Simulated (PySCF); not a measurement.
## Telling isomers of C₅H₂N₂ apart by NMR

[PySCF 2.14.0 with density-fitted response routines: couplings computed with B3LYP/pcJ-1; structure optimised with GFN2-xTB; PBE0/pcSseg-1 with gauge-including orbitals; relativity neglected; one computed conformer; averaged over atoms made equivalent by symmetry, fast rotation or ring inversion; gas phase]

δ = σ(ref) − σ, references computed at the same level: $^{1}$H (31.72 ppm), $^{13}$C (186.93 ppm) vs TMS. Multiplet labels drop J under 1 Hz and among equivalent protons, and merge close values. Unscaled 3J(H,H) run several per cent high. Shifts are as computed. Against solution values, carbons near 30 ppm lie about +3 ppm off and those near 130 ppm about +5 ppm. Of 1211 compounds with measured shifts, 218 miss one by over three times the rms of a fit or turn the order of signals round; such compounds aren't used in these exercises.

(1) Tabulate the signals of `N#CC1=C(C#N)C1`, `C=C=C(C#N)C#N` and their relative energies.

(2) What is the quickest way to tell N#CC1=C(C#N)C1 from C=C=C(C#N)C#N?

## Answers

(1) 
```json
{"SMILES": "N#CC1=C(C#N)C1", "carbon types": "4×C 1×CH2", "δC": "115.5, 114.2, 20.1", "δH": "1.97 (s, 2H)", "E rel. (kcal/mol)": "11.8"}
{"SMILES": "C=C=C(C#N)C#N", "carbon types": "4×C 1×CH2", "δC": "240.9, 113.2, 89.3, 66.6", "δH": "6.00 (s, 2H)", "E rel. (kcal/mol)": "0.0"}
```

Energies are electronic energies at PBE0/pcSseg-1 on these geometries, without zero-point or thermal terms, each for the one conformer computed, which needn't be the lowest.

(2) Count the carbon signals: 3 against 4. The first has a three-membered-ring carbon (CH2) at 20.1 ppm, the second a central carbon of an allene (C) at 240.9 ppm. Their most deshielded carbons lie at 115.5 and 240.9 ppm. In the proton spectra the most deshielded non-exchanging signals are 1.97 (s, 2H) and 6.00 (s, 2H).

Wall time of the runs with 9 atoms in the input: PBE0/pcSseg-1 NMR shielding (2 runs), 19 s each; B3LYP/pcJ-1 indirect spin-spin coupling (2 runs), 57 s each. They ran on one thread of Arm Neoverse N1 (where recorded). This isn't a like-for-like benchmark. Some hosts were shared, so the times are rough.
